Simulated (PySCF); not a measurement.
A made-up structure of C2H3NSi, singlet:

```
7
angstrom
C -1.1200 1.3714 0.2782
C -0.4281 0.3985 -0.2805
Si 1.7042 -2.0246 -0.1527
N 0.7429 -0.8215 0.1430
H -1.7968 1.9568 -0.3462
H -1.0826 1.6561 1.3263
H 2.0095 -2.7455 -1.3373
```

It is relaxed with PBE-D4/def2-SVP and then PBE0-D4/def2-TZVP (PySCF 2.14 with density fitting (its default auxiliary sets; JK sets also for MP2 and CCSD(T))). Atoms count as bonded within 1.22 times the sum of their covalent radii (H–H: 0.88 Å). The end point is not checked to be a true minimum.

(1) Does its bonding change? (A judgement: the text doesn't fix the answer.)

Results:

(1) Computed: No: no bond forms or breaks.

Where it ends: The first stage lowers the energy by 4.45 eV in 21 steps. It ends as C₂H₃NSi ([CH2][C][N][SiH]):
| atom | x (Å) | y (Å) | z (Å) |
| --- | --- | --- | --- |
| C1 | -0.9546 | 1.2267 | 0.3437 |
| C2 | -0.1511 | 0.2117 | 0.1391 |
| Si3 | 1.6648 | -2.0283 | -0.0648 |
| N4 | 0.5825 | -0.7170 | -0.0583 |
| H5 | -1.4773 | 1.6844 | -0.4853 |
| H6 | -1.1003 | 1.6132 | 1.3435 |
| H7 | 1.5573 | -2.2163 | -1.5760 |

Labels in which every atom is bracketed show which atoms are joined, not bond orders.

For scale, one of the runs: PBE0-D4/def2-TZVP relaxation, 148 basis functions, launched by `OMP_NUM_THREADS=2 python run.py`. Time: 52 s of wall clock on 2 CPU threads of an Arm Neoverse V2; the host was shared. Peak host memory: 1.4 GiB.
